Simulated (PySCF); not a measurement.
## TDDFT excited states: C5H15GeN

Species: C₅H₁₅GeN.
InChI=1S/C5H15GeN/c1-5(2,3)6-7-4/h7H,6H2,1-4H3

Level of theory: PySCF 2.14.0, density-fitted response routines, TDDFT PBE0/def2-SVPD, vertical, gas phase, core orbitals frozen in the response. Geometry: PBE0-D3(BJ)/def2-SVP, one conformer, isolated molecule. Relativistic effects, spin–orbit coupling among them, are left out although an element past zinc is present. Torsions of this conformer, `[CH3:1][NH:2][GeH2:3][C:4]([CH3:5])([CH3:6])[CH3:7]`: C1–N2–Ge3–C4 165°, N2–Ge3–C4–C5 -179°.

```
state  E (eV)  E (hartree)       f  main configurations (H = HOMO, L = LUMO)
   S1    5.65       0.2077  0.0040                    H→L (80%), H→L+1 (18%)
   S2    6.16       0.2263   0.018                    H→L+1 (76%), H→L (16%)
   S3    6.45       0.2371   0.046                               H→L+2 (94%)
   S4    6.77       0.2486  0.0038                               H→L+3 (80%)
   S5    7.04       0.2588   0.047                  H-1→L (77%), H→L+5 (16%)
   S6    7.12       0.2618  0.0012     H→L+5 (53%), H→L+4 (22%), H-1→L (16%)
   S7    7.19       0.2643   0.015                  H→L+4 (65%), H→L+5 (17%)
   S8    7.26       0.2667  0.0042                             H-1→L+1 (94%)
   S9    7.58       0.2785   0.015                  H→L+6 (63%), H→L+8 (23%)
  S10    7.64       0.2809   0.030                  H→L+8 (59%), H→L+6 (22%)
```

Triplets (Tamm–Dancoff): T1 5.37 eV, H→L (60%), H→L+1 (30%); T2 5.93 eV, H→L+1 (54%), H→L (33%); T3 6.21 eV, H→L+2 (86%); T4 6.62 eV, H→L+3 (69%), H→L+5 (14%).

The lowest singlet comes at 219 nm (545 kJ/mol) in the ultraviolet; it is very weak; its leading configuration is HOMO→LUMO (80%). The largest oscillator strength of a single state is 0.047. Löwdin shares by element: HOMO nitrogen 57%, carbon 12% or more, germanium 8%, hydrogen 6% or more (atoms not listed hold the other 17%); LUMO germanium 23%, carbon 18% or more, hydrogen 8% or more (atoms not listed hold the other 50%). Of the 10 states listed, 6 reach f = 0.01 and none stays under 0.0005. Orbital energies (eV): HOMO-3 -9.34, HOMO-2 -9.07, HOMO-1 -7.63, HOMO -6.46, LUMO 0.48, LUMO+1 0.71, LUMO+2 1.11. Weighted by f, the mean energy of these states is 6.93 eV. The vertical ionisation energy (ΔSCF) is 8.34 eV, 0.70 eV above S10. Only the lowest 10 singlets were computed, as vertical energies without vibronic structure.

The TDDFT PBE0/def2-SVPD run behind this (22 atoms in its input) took 3.8 min (wall time) on one thread of Arm Neoverse V1, with a peak memory of 1.1 GiB. The host was shared, so the time is rough.
